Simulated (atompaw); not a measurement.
LDA (PW92) PAW (atompaw) dataset for B, scalar-relativistic all-electron reference.

- Element: boron (B)
- Generator: atompaw 4.2.0.5
- Type: PAW
- Functional: LDA (PW92)
- Relativity: scalar-relativistic
- Frozen core: [He]
- Valence charge: 3
- Reference configuration: 2s2 2p1
- Partial waves: 2s (bound): rc 1.15 bohr; 2s channel at 2.5 Ry: rc 1.15 bohr; 2p (bound): rc 3.00 bohr; 2p channel at 1.25 Ry: rc 3.00 bohr
- Local potential: bessel scheme, radius 2.30 bohr
- Core correction: smooth core density matched at 1.50 bohr
- Augmentation charge: besselshape compensation charge, radius 2.40 bohr; PAW radius 3.00 bohr; waves and projectors: custom polynom vanderbiltortho

All-electron outer shells of the reference configuration (LDA (PW92), scalar-relativistic, ld1.x):

```tsv
shell	level (eV)	outermost node (bohr)	outermost maximum (bohr)
1s	-178.67	–	0.21
2s	-9.38	0.46	1.52
2p	-3.72	–	1.55
```

Does this generation succeed?

No. atompaw 4.2.0.5 stopped with "atompaw: The overlap operator has at least one negative eigenvalue!": the overlap operator built from these waves and projectors is not positive definite.

Timing: the atompaw run behind this lasted 0.68 s of wall time on one thread (processor not recorded).
